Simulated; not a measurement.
C$_{3}$H$_{8}$OSi (`CC[SiH]1CO1`) at its PBE0-D4/def2-TZVP geometry, where that method's forces vanish. The species carries charge 0 and has multiplicity 1.

```tsv
atom	x (Å)	y (Å)	z (Å)
C1	-0.5034	-0.8896	-1.7303
C2	-0.1987	0.3823	-0.9377
Si3	-0.2750	0.1256	0.9007
C4	0.9312	0.7828	2.0725
O5	1.0150	-0.6249	1.6355
H6	-0.4724	-0.7026	-2.8062
H7	-1.4964	-1.2814	-1.4947
H8	0.2215	-1.6767	-1.5104
H9	0.7979	0.7630	-1.1811
H10	-0.9083	1.1752	-1.2015
H11	-1.6138	-0.3104	1.3693
H12	0.7164	0.8823	3.1348
H13	1.7860	1.3745	1.7490
```

(1) For each bond, give half the difference of the two atoms' forces along it (eV/Å; positive pushes the atoms apart) under PBE-D4, r2SCAN-D4, B3LYP-D4, ωB97M-V in def2-TZVPP. (An estimate is asked.)

Answers

(1) Computed: 
```json
{"bond": "C1–C2", "length (Å)": "1.529", "PBE-D4": "0.01", "r2SCAN-D4": "0.16", "B3LYP-D4": "0.22", "ωB97M-V": "0.22"}
{"bond": "C1–H6", "length (Å)": "1.092", "PBE-D4": "0.11", "r2SCAN-D4": "-0.04", "B3LYP-D4": "-0.08", "ωB97M-V": "-0.09"}
{"bond": "C1–H7", "length (Å)": "1.093", "PBE-D4": "0.10", "r2SCAN-D4": "-0.04", "B3LYP-D4": "-0.06", "ωB97M-V": "-0.07"}
{"bond": "C1–H8", "length (Å)": "1.092", "PBE-D4": "0.10", "r2SCAN-D4": "-0.04", "B3LYP-D4": "-0.07", "ωB97M-V": "-0.07"}
{"bond": "C2–Si3", "length (Å)": "1.858", "PBE-D4": "-0.15", "r2SCAN-D4": "-0.06", "B3LYP-D4": "0.02", "ωB97M-V": "-0.02"}
{"bond": "C2–H9", "length (Å)": "1.094", "PBE-D4": "0.11", "r2SCAN-D4": "-0.03", "B3LYP-D4": "-0.08", "ωB97M-V": "-0.08"}
{"bond": "C2–H10", "length (Å)": "1.096", "PBE-D4": "0.11", "r2SCAN-D4": "-0.03", "B3LYP-D4": "-0.09", "ωB97M-V": "-0.09"}
{"bond": "Si3–C4", "length (Å)": "1.806", "PBE-D4": "0.35", "r2SCAN-D4": "0.16", "B3LYP-D4": "0.24", "ωB97M-V": "0.15"}
{"bond": "Si3–O5", "length (Å)": "1.664", "PBE-D4": "0.67", "r2SCAN-D4": "0.20", "B3LYP-D4": "0.18", "ωB97M-V": "0.07"}
{"bond": "Si3–H11", "length (Å)": "1.484", "PBE-D4": "-0.06", "r2SCAN-D4": "-0.06", "B3LYP-D4": "-0.16", "ωB97M-V": "-0.16"}
{"bond": "C4–O5", "length (Å)": "1.476", "PBE-D4": "0.50", "r2SCAN-D4": "0.38", "B3LYP-D4": "0.41", "ωB97M-V": "0.26"}
{"bond": "C4–H12", "length (Å)": "1.088", "PBE-D4": "0.03", "r2SCAN-D4": "-0.08", "B3LYP-D4": "-0.14", "ωB97M-V": "-0.12"}
{"bond": "C4–H13", "length (Å)": "1.089", "PBE-D4": "0.04", "r2SCAN-D4": "-0.07", "B3LYP-D4": "-0.14", "ωB97M-V": "-0.12"}
```

B3LYP here is the variant with VWN-RPA as its local correlation; programs differ in this.

Wall-clock times of runs on this molecule (13 atoms): PBE-D4/def2-TZVPP single point, 2.8 s; PBE0-D4/def2-TZVPP single point, 3.2 s; B3LYP-D4/def2-TZVPP single point, 5.5 s; B97M-V/def2-TZVPP single point, 9.5 s; PBE0-D4/def2-TZVP relaxation, 35 s; PBE0-D4/def2-TZVP vibrational analysis, 3.1 min. They ran on 4 threads of Arm Neoverse V1. The hosts were shared, so the times are rough. The program was a development build.
